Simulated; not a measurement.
The gradient vanishes at this geometry of C2H7FSi (drawn as FCC[SiH3]) (point group Cs).

```xyz
11

F     -0.8688     2.2600    -0.9187
C     -0.7067     0.8812    -0.7902
C      0.2577     0.5662     0.3282
Si     0.5184    -1.2980     0.5504
H     -0.3448     0.5098    -1.7517
H     -1.6959     0.4581    -0.6014
H     -0.1211     0.9936     1.2595
H      1.2173     1.0449     0.1199
H      1.9373    -1.6576     0.3449
H     -0.3001    -2.0301    -0.4441
H      0.1066    -1.7279     1.9034
```
Charge 0, spin multiplicity 1.

Task: Minimum or saddle, according to frozen-core MP2/def2-TZVP, restricted as run?

Result: First-order saddle, 129i cm⁻¹. Harmonic wavenumbers (cm⁻¹): 129i, 129, 196, 379, 584, 637, 763, 765, 967, 972, 980, 983, 1048, 1092, 1207, 1242, 1338, 1428, 1485, 1536, 2279, 2295, 2298, 3078, 3089, 3132, 3156. The lowest imaginary mode moves mainly H11, H9, H10. Stepping along it and relaxing lowers the energy by 0.063 eV: the bonds are kept (that point against this one: another conformation, C–C–Si–H torsions 60/180° against 0/120°), and the point group is then Cs (minimum).
